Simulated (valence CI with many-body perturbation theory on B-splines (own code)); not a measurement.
## Bh⁷⁶⁺: key properties

Calculated by valence CI with perturbative core correlation (CI+MBPT): three valence electrons over a frozen Dirac-Fock core [Ar] 3d10, a basis of 9 s, 9 p, 8 d, 6 f, 3 g, 1 h functions for each j, with the one-electron correlation potential Σ1 (screened to all orders), the two-electron term Σ2, the three-electron term Σ3, Breit, model QED; selected single and double excitations, second order for the rest, scaled by the run's own slope (own B-spline code, finite nucleus).

No measured spectrum was set against this ion. As an estimate, large intervals hold to a few tenths of a per cent, small ones and those within an open d or f shell to about a per cent.

Levels are named by their leading jj configuration (3d3/2^4 stands for four electrons in 3d with j = 3/2), which in mixed levels can hold well under half, so a name can repeat and another be missing.

Rates and lifetimes use the calculated energies. Strong lines usually hold to 10 to 20 %, long lifetimes can be off by a factor of two.

What is the ground level?

(4s^2 4p1/2) J=1/2, composition 100 % 4s²4p ²P°, g = 0.646.

What is the ionisation energy?

6759.6 eV; NIST lists 6760 ± 110 eV (theoretical).

Where does the other parity begin?

At (4s 4p1/2^2) J=1/2, 196.0 eV.

Among levels below 1750.8 eV, which E1 lines absorb most strongly from the ground level?

to (4s^2 4d3/2) J=3/2 at 1.210 nm, f = 1.20; to (4s 4p1/2 4p3/2) J=3/2 at 1.317 nm, f = 0.623; to (4s 4p1/2 4p3/2) J=1/2 at 1.313 nm, f = 0.541.

What are the static dipole polarisabilities of the lowest levels?

(4s^2 4p1/2) J=1/2 0.00350 bohr³, of which the core gives 0.000336.

How well does LS coupling describe the low levels?

Among the lowest 20 levels the leading LS term, summed over configurations, holds 64 % on average. For single configurations the figures are 63 % in LS and 98 % in jj coupling. Terms mix most in the J = 3/2 level at 1222.5 eV, where the leading one holds 33 %.

Cost: the run behind this took 30 s on one thread of Arm Neoverse V2. The host was shared with other jobs.
